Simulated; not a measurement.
The numbers below are computed, except where a source is named.
Valence configurations of Hs+ (all share [Rn]). Level of theory: scalar-relativistic Kohn-Sham, PBE, spin-unpolarised, spherical densities, finite nucleus; Fermi nuclear charge, rms radius 5.97 fm (estimated from 0.836 A^(1/3) + 0.57 fm) (a radial shooting solver on a logarithmic mesh with Libxc functionals). Energies are relative to 5f14 6d5 7s2; eigenvalues in eV.

\begin{tabular}{lrrrrr}
valence & E (eV) & e(5f) & e(6d) & e(7p) & e(7s) \\ \hline
5f14 6d5 7s2 & 0.000 & -52.984 & -14.133 & - & -15.689 \\
5f14 6d4.5 7s2 7p0.5 & 3.667 & -54.977 & -15.575 & -7.840 & -16.721 \\
5f14 6d4 7s2 7p1 & 7.741 & -56.981 & -17.003 & -8.448 & -17.724 \\
5f14 6d5 7s1 7p1 & 8.686 & -55.036 & -15.842 & -8.130 & -17.019 \\
5f14 6d3.5 7s2 7p1.5 & 12.225 & -58.994 & -18.415 & -9.036 & -18.698 \\
5f14 6d5 7p2 & 17.754 & -56.991 & -17.437 & -8.982 & - \\
5f13 6d6 7s2 & 41.369 & -59.041 & -15.307 & - & -16.109 \\
5f13 6d5 7s2 7p1 & 50.232 & -63.154 & -18.302 & -8.575 & -18.204 \\
5f13 6d6 7s1 7p1 & 50.382 & -61.113 & -17.067 & -8.247 & -17.472 \\
5f12 6d5 7p4 & 131.68 & -77.337 & -25.656 & -11.395 & - \\
\end{tabular}

NIST lists [Rn] 5f14 6d5 7s2 as the ground configuration; this level of theory agrees among the configurations tried. The energies are those of spherical spin-averaged densities, not of single terms.

Time and hardware: 10 timed runs behind this needed 0.24 to 0.26 s of wall time each (median 0.25 s), on one thread (processor not recorded).
